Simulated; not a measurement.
**Nudged elastic band run: H$_{9}$OPSi$_{2}$**

Input:

```yaml
crystal:
  periodic: [false, false, false]
  atoms:
    - { symbol: Si, position_ang: [-0.20046, 0.124015, 0.098841] }
    - { symbol: Si, position_ang: [-0.382167, 0.192709, 2.453089] }
    - { symbol: H, position_ang: [-1.826041, 0.439624, 2.820224] }
    - { symbol: H, position_ang: [0.052478, -1.08329, 3.125245] }
    - { symbol: H, position_ang: [0.430749, 1.332802, 3.008282] }
    - { symbol: H, position_ang: [1.227102, 0.18709, -0.355471] }
    - { symbol: O, position_ang: [-0.933524, 1.498415, -0.558288] }
    - { symbol: H, position_ang: [-1.855076, 1.640574, -0.280032] }
    - { symbol: H, position_ang: [-0.815617, -1.157213, -0.41702] }
    - { symbol: P, position_ang: [2.176253, -3.068955, 0.888264] }
    - { symbol: H, position_ang: [0.751263, -2.924242, 1.041928] }
    - { symbol: H, position_ang: [2.148673, -2.495739, -0.433528] }
    - { symbol: H, position_ang: [2.432569, -1.790591, 1.501867] }
basis:
  gaussian: { orbitals: def2-SVP }
hamiltonian:
  xc: pbe
  dispersion: d4
neb:
  order_check: false
  images: 7
  f_tol: 0.05
  max_iterations: 60
  final_atoms:
    - { symbol: Si, position_ang: [0.48957226, -0.41437348, -0.89024921] }
    - { symbol: Si, position_ang: [0.14631248, 0.25886831, 3.27943746] }
    - { symbol: H, position_ang: [-1.23547942, -0.29936705, 3.08381451] }
    - { symbol: H, position_ang: [0.42285525, 0.30072138, 4.76003339] }
    - { symbol: H, position_ang: [0.24757813, 1.64953737, 2.72940327] }
    - { symbol: H, position_ang: [1.68127598, 0.49035817, -0.8114249] }
    - { symbol: O, position_ang: [-0.57875358, 0.18743169, 0.27415598] }
    - { symbol: H, position_ang: [-1.43557384, -0.27167867, 0.33564791] }
    - { symbol: H, position_ang: [-0.11892057, -0.34962937, -2.26914823] }
    - { symbol: P, position_ang: [1.19337673, -2.56063866, -0.60489307] }
    - { symbol: H, position_ang: [-0.15103053, -3.0598321, -0.44821079] }
    - { symbol: H, position_ang: [1.38234049, -2.39166813, 0.81390439] }
    - { symbol: H, position_ang: [1.16264861, -0.64453046, 2.64093031] }
  initial_path:
    images:
      - { positions_ang: [[-0.20046, 0.124015, 0.098841], [-0.382167, 0.192709, 2.453089], [-1.826041, 0.439624, 2.820224], [0.052478, -1.08329, 3.125245], [0.430749, 1.332802, 3.008282], [1.227102, 0.18709, -0.355471], [-0.933524, 1.498415, -0.558288], [-1.855076, 1.640574, -0.280032], [-0.815617, -1.157213, -0.41702], [2.176253, -3.068955, 0.888264], [0.751263, -2.924242, 1.041928], [2.148673, -2.495739, -0.433528], [2.432569, -1.790591, 1.501867]] }
      - { positions_ang: [[-0.14887892, 0.09650028, 0.07572281], [-0.2730672, 0.14570766, 2.48379085], [-1.68650788, 0.24344193, 2.88692145], [0.29694421, -1.05650538, 3.10430376], [0.43000703, 1.33212715, 3.02149323], [1.26330514, 0.12899627, -0.39306535], [-0.88370099, 1.47895362, -0.55225054], [-1.81764278, 1.53873756, -0.39476744], [-0.79747204, -1.15392261, -0.43026345], [1.93876098, -2.80418075, 0.85576091], [0.65764346, -2.97885611, 0.94425633], [2.20498242, -2.4220809, -0.33909221], [2.02182857, -1.65371971, 1.63059063]] }
      - { positions_ang: [[-0.09729784, 0.06898556, 0.05260463], [-0.1639674, 0.09870632, 2.5144927], [-1.54697477, 0.04725985, 2.9536189], [0.54141042, -1.02972076, 3.08336252], [0.42926507, 1.33145229, 3.03470446], [1.29950829, 0.07090254, -0.43065969], [-0.83387798, 1.45949224, -0.54621308], [-1.78020956, 1.43690112, -0.50950287], [-0.77932708, -1.15063221, -0.44350689], [1.70126895, -2.53940651, 0.82325783], [0.56402392, -3.03347022, 0.84658466], [2.26129184, -2.34842279, -0.24465643], [1.61108814, -1.51684843, 1.75931426]] }
      - { positions_ang: [[-0.04571676, 0.04147084, 0.02948644], [-0.05486761, 0.05170499, 2.54519456], [-1.40744165, -0.14892222, 3.02031636], [0.78587663, -1.00293615, 3.06242129], [0.4285231, 1.33077744, 3.04791569], [1.33571143, 0.01280881, -0.46825404], [-0.78405497, 1.44003087, -0.54017563], [-1.74277633, 1.33506468, -0.62423831], [-0.76118212, -1.14734182, -0.45675034], [1.46377693, -2.27463226, 0.79075474], [0.47040438, -3.08808433, 0.74891299], [2.31760125, -2.27476469, -0.15022064], [1.20034771, -1.37997714, 1.88803789]] }
      - { positions_ang: [[0.00586432, 0.01395612, 0.00636825], [0.05423219, 0.00470365, 2.57589641], [-1.26790853, -0.3451043, 3.08701381], [1.03034284, -0.97615153, 3.04148005], [0.42778114, 1.33010258, 3.06112692], [1.37191457, -0.04528492, -0.50584838], [-0.73423195, 1.42056949, -0.53413817], [-1.70534311, 1.23322824, -0.73897375], [-0.74303716, -1.14405143, -0.46999378], [1.2262849, -2.00985802, 0.75825166], [0.37678484, -3.14269844, 0.65124132], [2.37391067, -2.20110659, -0.05578486], [0.78960728, -1.24310585, 2.01676152]] }
      - { positions_ang: [[0.1267913, -0.09312628, -0.21778611], [0.07725226, 0.06824481, 2.75178167], [-1.25980125, -0.33366999, 3.08621398], [0.87847094, -0.6569333, 3.47111838], [0.38273038, 1.40996128, 2.978196], [1.44925492, 0.08862585, -0.58224251], [-0.69536236, 1.11228504, -0.33206463], [-1.63790079, 0.85700151, -0.47031833], [-0.58700801, -0.94544591, -0.91978239], [1.21805786, -2.14755318, 0.41746547], [0.244831, -3.12198186, 0.3763783], [2.12601813, -2.24874697, 0.16163746], [0.88286762, -1.093462, 2.17280371]] }
      - { positions_ang: [[0.24771829, -0.20020868, -0.44194048], [0.10027234, 0.13178598, 2.92766693], [-1.25169398, -0.32223567, 3.08541416], [0.72659905, -0.33771508, 3.90075672], [0.33767963, 1.48981998, 2.89526509], [1.52659528, 0.22253662, -0.65863664], [-0.65649277, 0.80400059, -0.12999109], [-1.57045847, 0.48077478, -0.20166292], [-0.43097886, -0.7468404, -1.36957101], [1.20983082, -2.28524834, 0.07667929], [0.11287715, -3.10126527, 0.10151527], [1.87812558, -2.29638736, 0.37905977], [0.97612795, -0.94381816, 2.32884591]] }
      - { positions_ang: [[0.36864527, -0.30729108, -0.66609485], [0.12329241, 0.19532715, 3.10355219], [-1.2435867, -0.31080136, 3.08461434], [0.57472715, -0.01849685, 4.33039505], [0.29262888, 1.56967868, 2.81233418], [1.60393563, 0.3564474, -0.73503077], [-0.61762317, 0.49571614, 0.07208244], [-1.50301615, 0.10454805, 0.06699249], [-0.27494972, -0.54823488, -1.81935962], [1.20160378, -2.4229435, -0.26410689], [-0.01907669, -3.08054869, -0.17334776], [1.63023304, -2.34402774, 0.59648208], [1.06938828, -0.79417431, 2.48488811]] }
      - { positions_ang: [[0.48957226, -0.41437348, -0.89024921], [0.14631248, 0.25886831, 3.27943746], [-1.23547942, -0.29936705, 3.08381451], [0.42285525, 0.30072138, 4.76003339], [0.24757813, 1.64953737, 2.72940327], [1.68127598, 0.49035817, -0.8114249], [-0.57875358, 0.18743169, 0.27415598], [-1.43557384, -0.27167867, 0.33564791], [-0.11892057, -0.34962937, -2.26914823], [1.19337673, -2.56063866, -0.60489307], [-0.15103053, -3.0598321, -0.44821079], [1.38234049, -2.39166813, 0.81390439], [1.16264861, -0.64453046, 2.64093031]] }
```

Launched with:

```bash
$ dft run input.yaml --threads 4 --pin off --max-ram 5120MiB --backend cpu --events-out ev --progress --plain --runs-dir out
```

Output, in part (warnings, iteration lines, the closing report on the highest movable image, with atoms numbered from 0):

```
NEB end point (image 0): max|allowed force component| = 1.748e-2 eV/Å (the criterion of neb.relax_end_points is 1.000e-2)
NEB end point (image 8): max|allowed force component| = 2.471e-2 eV/Å (the criterion of neb.relax_end_points is 1.000e-2)
NEB iter   1: max|band force component| = 9.312e1 eV/Å  barrier→ = 26.2142 eV  barrier← = 26.5422 eV  Δτ_max = 0.1977 Å  (238 SCF iters)
NEB iter   2: max|band force component| = 3.315e1 eV/Å  barrier→ = 9.3411 eV  barrier← = 9.6690 eV  Δτ_max = 0.2000 Å  (226 SCF iters)
NEB iter   3: max|band force component| = 1.684e1 eV/Å  barrier→ = 4.0933 eV  barrier← = 4.4212 eV  Δτ_max = 0.2000 Å  (231 SCF iters)
NEB iter   4: max|band force component| = 6.732e0 eV/Å  barrier→ = 2.5147 eV  barrier← = 2.8426 eV  Δτ_max = 0.2000 Å  (218 SCF iters)
NEB iter   5: max|band force component| = 4.044e0 eV/Å  barrier→ = 2.8697 eV  barrier← = 3.1976 eV  Δτ_max = 0.1974 Å  (197 SCF iters)
NEB iter   6: max|band force component| = 1.800e0 eV/Å  barrier→ = 2.9884 eV  barrier← = 3.3163 eV  Δτ_max = 0.2000 Å  (200 SCF iters)
NEB iter   7: max|band force component| = 1.667e0 eV/Å  barrier→ = 2.5450 eV  barrier← = 2.8730 eV  Δτ_max = 0.2000 Å  (198 SCF iters)
NEB iter   8: max|band force component| = 3.310e0 eV/Å  barrier→ = 2.0192 eV  barrier← = 2.3471 eV  Δτ_max = 0.1026 Å  (200 SCF iters)
NEB iter   9: max|band force component| = 2.138e0 eV/Å  barrier→ = 1.9249 eV  barrier← = 2.2528 eV  Δτ_max = 0.1001 Å  (195 SCF iters)
NEB iter  10: max|band force component| = 1.476e0 eV/Å  barrier→ = 1.9264 eV  barrier← = 2.2544 eV  Δτ_max = 0.1005 Å  (193 SCF iters)
NEB iter  11: max|band force component| = 7.337e-1 eV/Å  barrier→ = 2.0794 eV  barrier← = 2.4074 eV  Δτ_max = 0.1010 Å  (195 SCF iters)
NEB iter  12: max|band force component| = 1.324e0 eV/Å  barrier→ = 2.1326 eV  barrier← = 2.4606 eV  Δτ_max = 0.0505 Å  (194 SCF iters)
NEB iter  13: max|band force component| = 5.185e-1 eV/Å  barrier→ = 2.1549 eV  barrier← = 2.4829 eV  Δτ_max = 0.1005 Å  (195 SCF iters)
NEB iter  14: max|band force component| = 7.169e-1 eV/Å  barrier→ = 2.2925 eV  barrier← = 2.6204 eV  CI = image 3  Δτ_max = 0.1006 Å  (195 SCF iters)
NEB iter  15: max|band force component| = 7.165e-1 eV/Å  barrier→ = 2.3162 eV  barrier← = 2.6442 eV  CI = image 3  Δτ_max = 0.1006 Å  (194 SCF iters)
NEB iter  16: max|band force component| = 6.098e-1 eV/Å  barrier→ = 2.3188 eV  barrier← = 2.6468 eV  CI = image 3  Δτ_max = 0.2000 Å  (193 SCF iters)
NEB iter  17: max|band force component| = 6.504e-1 eV/Å  barrier→ = 2.1846 eV  barrier← = 2.5125 eV  CI = image 3  Δτ_max = 0.1002 Å  (196 SCF iters)
NEB iter  18: max|band force component| = 6.537e-1 eV/Å  barrier→ = 2.1335 eV  barrier← = 2.4614 eV  CI = image 3  Δτ_max = 0.1006 Å  (192 SCF iters)
NEB iter  19: max|band force component| = 7.340e-1 eV/Å  barrier→ = 2.1036 eV  barrier← = 2.4316 eV  CI = image 3  Δτ_max = 0.2000 Å  (193 SCF iters)
NEB iter  20: max|band force component| = 1.024e0 eV/Å  barrier→ = 2.0908 eV  barrier← = 2.4187 eV  CI = image 3  Δτ_max = 0.2000 Å  (194 SCF iters)
NEB iter  21: max|band force component| = 1.787e0 eV/Å  barrier→ = 2.0729 eV  barrier← = 2.4009 eV  CI = image 3  Δτ_max = 0.2000 Å  (198 SCF iters)
NEB iter  22: max|band force component| = 1.606e0 eV/Å  barrier→ = 2.0559 eV  barrier← = 2.3838 eV  CI = image 3  Δτ_max = 0.2000 Å  (192 SCF iters)
NEB iter  23: max|band force component| = 1.289e0 eV/Å  barrier→ = 2.0519 eV  barrier← = 2.3798 eV  CI = image 3  Δτ_max = 0.1008 Å  (203 SCF iters)
NEB iter  24: max|band force component| = 1.237e0 eV/Å  barrier→ = 2.0424 eV  barrier← = 2.3704 eV  CI = image 3  Δτ_max = 0.1006 Å  (187 SCF iters)
NEB iter  25: max|band force component| = 5.883e-1 eV/Å  barrier→ = 2.0323 eV  barrier← = 2.3602 eV  CI = image 3  Δτ_max = 0.2000 Å  (190 SCF iters)
NEB iter  26: max|band force component| = 2.862e-1 eV/Å  barrier→ = 2.0247 eV  barrier← = 2.3526 eV  CI = image 3  Δτ_max = 0.1880 Å  (188 SCF iters)
NEB iter  27: max|band force component| = 3.080e-1 eV/Å  barrier→ = 2.0199 eV  barrier← = 2.3478 eV  CI = image 3  Δτ_max = 0.0943 Å  (194 SCF iters)
NEB iter  28: max|band force component| = 3.526e-1 eV/Å  barrier→ = 2.0162 eV  barrier← = 2.3441 eV  CI = image 3  Δτ_max = 0.0467 Å  (194 SCF iters)
NEB iter  29: max|band force component| = 2.571e-1 eV/Å  barrier→ = 2.0140 eV  barrier← = 2.3420 eV  CI = image 3  Δτ_max = 0.0469 Å  (186 SCF iters)
NEB iter  30: max|band force component| = 4.342e-1 eV/Å  barrier→ = 2.0127 eV  barrier← = 2.3406 eV  CI = image 3  Δτ_max = 0.0233 Å  (196 SCF iters)
NEB iter  31: max|band force component| = 1.328e-1 eV/Å  barrier→ = 2.0119 eV  barrier← = 2.3399 eV  CI = image 3  Δτ_max = 0.0467 Å  (196 SCF iters)
NEB iter  32: max|band force component| = 1.088e-1 eV/Å  barrier→ = 2.0116 eV  barrier← = 2.3396 eV  CI = image 3  Δτ_max = 0.0467 Å  (195 SCF iters)
NEB iter  33: max|band force component| = 7.940e-2 eV/Å  barrier→ = 2.0115 eV  barrier← = 2.3394 eV  CI = image 3  Δτ_max = 0.0466 Å  (196 SCF iters)
NEB iter  34: max|band force component| = 9.240e-2 eV/Å  barrier→ = 2.0114 eV  barrier← = 2.3393 eV  CI = image 3  Δτ_max = 0.0233 Å  (190 SCF iters)
NEB iter  35: max|band force component| = 8.977e-2 eV/Å  barrier→ = 2.0113 eV  barrier← = 2.3393 eV  CI = image 3  Δτ_max = 0.0233 Å  (192 SCF iters)
NEB iter  36: max|band force component| = 8.640e-2 eV/Å  barrier→ = 2.0113 eV  barrier← = 2.3393 eV  CI = image 3  Δτ_max = 0.0233 Å  (187 SCF iters)
NEB iter  37: max|band force component| = 5.570e-2 eV/Å  barrier→ = 2.0113 eV  barrier← = 2.3393 eV  CI = image 3  Δτ_max = 0.0233 Å  (185 SCF iters)
NEB iter  38: max|band force component| = 4.536e-2 eV/Å  barrier→ = 2.0113 eV  barrier← = 2.3393 eV  CI = image 3  Δτ_max = 0.0000 Å  (375 SCF iters)
Total energy: -27211.27213937 eV, -999.9958066590 hartree
Atom 0 at     0.274583    -0.261595     0.043158 Å, force    -0.012407     0.006293     0.004737 eV/Å
Atom 1 at    -0.087105     0.168669     2.640047 Å, force     0.000082     0.003317    -0.000100 eV/Å
Atom 2 at    -1.586612     0.166768     2.719324 Å, force     0.000177    -0.000429    -0.000304 eV/Å
Atom 3 at     0.456864    -0.728871     3.723452 Å, force     0.000890    -0.000562     0.000490 eV/Å
Atom 4 at     0.498398     1.540309     2.776017 Å, force    -0.000736     0.000738     0.000886 eV/Å
Atom 5 at     1.576156     0.306799    -0.408946 Å, force     0.001200    -0.006576     0.001696 eV/Å
Atom 6 at    -0.680809     1.166905     0.064913 Å, force     0.001176    -0.004910    -0.000813 eV/Å
Atom 7 at    -1.640035     0.992128     0.015133 Å, force     0.002797     0.001215    -0.000198 eV/Å
Atom 8 at    -0.618977    -1.232008    -0.671313 Å, force    -0.001595     0.001100    -0.002905 eV/Å
Atom 9 at     1.810406    -2.406020     0.620614 Å, force     0.013625     0.000301     0.000664 eV/Å
Atom 10 at     0.687785    -3.306135     0.741780 Å, force    -0.005358     0.005730    -0.000261 eV/Å
Atom 11 at     1.822279    -2.528893    -0.817021 Å, force     0.000035     0.000008     0.000548 eV/Å
Atom 12 at     0.693267    -0.982859     1.446244 Å, force     0.000114    -0.006224    -0.004438 eV/Å
Dipole moment:    -0.520894     0.128135    -0.024226 e Å
```

The run converged. The profile has 2 maxima (images 3, 7) with wells between them (image 5): this band takes more than one step, which may be the mechanism or a detour left from its start path. Neighbouring images differ by up to 1.9 eV, so the band resolves the path poorly. A vibrational analysis at the climbing image gives one clearly imaginary mode, 850i cm⁻¹: a first-order saddle point. The orbitals stay closed-shell, which can raise the energy where a bond breaks towards radicals; this wasn't checked here.

Final band (atoms are numbered from 1 in the order of the input):

| image | path coordinate (Å) | energy (kcal/mol) | Si1–Si2 (Å) | P10–H13 (Å) | Si1–P10 (Å) |
| --- | --- | --- | --- | --- | --- |
| 0 | 0.00 | 0.0 | 2.36 | 1.44 | 4.06 |
| 1 | 1.15 | 0.3 | 2.36 | 1.44 | 4.01 |
| 2 | 2.31 | 6.6 | 2.38 | 1.46 | 3.36 |
| 3 | 3.46 | 46.4 | 2.66 | 1.99 | 2.70 |
| 4 | 5.27 | 2.4 | 3.61 | 2.31 | 2.31 |
| 5 | 7.08 | -6.2 | 4.28 | 3.02 | 2.29 |
| 6 | 8.89 | -6.2 | 4.04 | 3.38 | 2.29 |
| 7 | 10.69 | -5.4 | 4.32 | 4.67 | 2.29 |
| 8 | 12.50 | -7.6 | 4.24 | 3.77 | 2.28 |

Run time: 4.7 min on 4 threads of Arm Neoverse V2 (shared host), peak memory 0.16 GiB.
